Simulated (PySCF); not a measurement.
# Vertical ionisation from total energies

System: dimethyl diselenide (C2H6Se2), singlet, at a GFN2-xTB geometry. Level: DF-R2SCAN/cc-pVDZ run with PySCF. Sums are taken with unrounded values, so a last digit can differ.

Total energies at one geometry, open shells unrestricted:

| state | E (Eh) |
|---|---|
| charge +0, multiplicity 1 | -4882.81045 |
| charge +1, multiplicity 2 | -4882.50126 |

The neutral's highest filled level lies at -5.55 eV.

Question: Work out the vertical ionisation energy and compare with the orbital energy.

Answer: IP = E(+1) - E(0) = 0.30919 Eh × 27.2114 eV/Eh = 8.41 eV. The orbital estimate -ε(HOMO) = 5.55 eV lies 2.87 eV below this method's own energy difference; for the exact functional the two agree, and approximate functionals with little or no exact exchange put the level too high. All are values of this method in this basis, for the states on which the SCF converged; none is measured.
